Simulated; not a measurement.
A nudged elastic band was laid between two geometries of C$_{3}$H$_{7}$NOSi (13 atoms, charge 0, multiplicity 1).

Theory: RKS BLYP-D4/6-31G* in the program.

```json
{
 "movable images": "7",
 "climbing image": "yes",
 "spring": "5.0 eV/Å²",
 "optimiser": "quadratic models (default)",
 "start path": "through a guess of the saddle point",
 "force threshold": "0.03 eV/Å",
 "iteration limit": "60",
 "end points": "relaxed"
}
```

Image 0:

```xyz
13
Properties=species:S:1:pos:R:3
C -0.591 -1.967 -0.534
O -1.448 -0.831 -0.288
C -0.765 0.304 0.053
C 0.505 0.742 0.267
N 1.825 0.280 0.340
Si -0.764 2.051 0.549
H -1.255 -2.815 -0.755
H 0.024 -2.201 0.353
H 0.068 -1.785 -1.405
H 2.520 1.013 0.188
H 2.027 -0.528 -0.255
H -1.153 2.522 1.921
H -0.973 3.182 -0.418
```

Image 8:

```xyz
13
Properties=species:S:1:pos:R:3
C -0.591 -1.966 -0.540
O -1.450 -0.847 -0.230
C -0.765 0.299 0.075
C 0.508 0.772 0.160
N 1.833 0.397 -0.089
Si -0.764 2.056 0.533
H -1.253 -2.803 -0.800
H 0.024 -2.247 0.336
H 0.068 -1.736 -1.397
H 2.515 0.941 0.444
H 2.021 -0.604 0.014
H -1.018 2.543 1.932
H -1.110 3.161 -0.424
```

**Question.** Which bonds break or form, and what moves?

**Answer.** No bond is made or broken. The height of N5 over the plane of its neighbours goes from -0.31 to 0.31 Å. The two ends are copies of one structure, up to a mirror image or an exchange of like atoms. The height can change sign by an inversion or by a turn that exchanges like atoms.

**Question.** Give the energies along the band, and the barrier.

**Answer.** The forces met the threshold. The highest image is number 4 of 0 to 8, 0.060 eV above the ends, which have the same energy within 2 meV. A vibrational analysis at the climbing image gives one clearly imaginary mode, 480i cm⁻¹: a first-order saddle point.

```tsv
image	path coordinate (Å)	energy (eV)	height of N5 over the plane of its neighbours (Å)
0	0.00	0.000	-0.31
1	0.09	0.004	-0.28
2	0.18	0.023	-0.20
3	0.28	0.049	-0.10
4	0.37	0.060	0.00
5	0.46	0.048	0.10
6	0.56	0.021	0.20
7	0.65	0.003	0.28
8	0.75	0.000	0.31
```

**Question.** What is the geometry of the highest image?

**Answer.** 
```xyz
13
Properties=species:S:1:pos:R:3
C -0.597 -1.967 -0.534
O -1.460 -0.843 -0.270
C -0.777 0.303 0.058
C 0.500 0.758 0.210
N 1.812 0.352 0.126
Si -0.779 2.048 0.539
H -1.256 -2.813 -0.778
H 0.011 -2.221 0.355
H 0.069 -1.765 -1.394
H 2.564 1.001 0.324
H 2.070 -0.596 -0.133
H -1.090 2.531 1.929
H -1.046 3.177 -0.417
```

**Question.** What are the harmonic wavenumbers there?

**Answer.** 480i, 61, 167, 187, 235, 305, 340, 366, 473, 515, 637, 645, 655, 743, 948, 992, 1017, 1142, 1146, 1188, 1230, 1451, 1477, 1495, 1615, 1703, 2120, 2124, 2929, 2982, 3064, 3503, 3620 cm⁻¹.

Run time: 88 s on 2 threads of Intel(R) Xeon(R) Platinum 8488C (Sapphire Rapids), on a shared host, peak memory 0.17 GiB.
